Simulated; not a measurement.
Relaxation path of [TlCl]+ (multiplicity 2; pre-relaxed with PBE0/def2-TZVP with def2 ECPs). Calculation: frozen-core CCSD(T)/def2-TZVP with def2 ECPs, unrestricted as run.

```xyz
2

Tl    -0.7637    -0.6632    -0.7458
Cl     0.7637     0.6632     0.7458
```
Charge +1, spin multiplicity 2.

Energy above the end point at the optimiser's evaluations (trial steps that it rejected included):

```
evaluation | kcal/mol
        1 | ############################## 6.90
        2 | ############################ 6.50
        3 | ########################## 5.97
        4 | ############### 3.52
        5 | ####### 1.51
        6 | ## 0.37
        7 |  0.08
        8 |  0.01
        9 |  0.00
```

Distances along the way (Å):

```tsv
evaluation	Tl1–Cl2
1	2.51
2	2.57
4	2.83
5	2.96
7	3.41
9	3.30
```

Outcome: it ends as a unit of Tl + Cl held by a long Tl1···Cl2 bond of 3.30 Å (total charge +1); minimum (C∞v). Frozen orbitals beyond the core potentials: 9. Spin–orbit coupling is left out, which matters for heavy atoms. Which piece holds the charge and spin is not read from the run. No other multiplicity that converged ends lower. <S²> of the reference = 0.76.
